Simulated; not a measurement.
Molecule: ZrO3 (charge 0, singlet). SMILES: [O]=[Zr]1[O][O]1
Geometry: optimised at B3LYP-D3(BJ)/def2-TZVP.

Property: vertical electron affinity (to the doublet state of charge -1; a negative value means that the extra electron is unbound and the number depends on the basis; each state is the SCF solution reached for its spin; for the singlet T1 is 0.030), in eV. Correlated levels leave the core frozen unless marked. UHF or UKS for open shells. Spin-orbit coupling is left out. The frozen core is the preceding noble-gas configuration, with the filled d and f shells of earlier blocks. In def2 rows, elements after Kr have scalar-relativistic effective core potentials. Anions need diffuse functions: def2-D sets add few. 

```csv
level,program,vertical electron affinity (eV)
SVWN5/def2-TZVPD,unnamed code,1.67
PBE/def2-TZVPD,unnamed code,?
r2SCAN/def2-TZVPD,unnamed code,?
B3LYP/def2-TZVPD,unnamed code,?
PBE0/def2-TZVPD,unnamed code,1.65
wB97X-V/def2-TZVPD,unnamed code,?
wB97X/def2-TZVPD,unnamed code,1.56
B2PLYP/def2-TZVPD,unnamed code,1.51
SCS-MP2/def2-SVPD,unnamed code,1.43
SCS-MP2/def2-TZVPPD,unnamed code,1.43
CCSD/def2-SVPD,unnamed code,1.65
CCSD/def2-TZVPPD,unnamed code,1.66
```

### Question
Complete the blanks.

### Answer

- PBE/def2-TZVPD, vertical electron affinity (eV): 1.52
- r2SCAN/def2-TZVPD, vertical electron affinity (eV): 1.59
- B3LYP/def2-TZVPD, vertical electron affinity (eV): 1.70
- wB97X-V/def2-TZVPD, vertical electron affinity (eV): 1.63
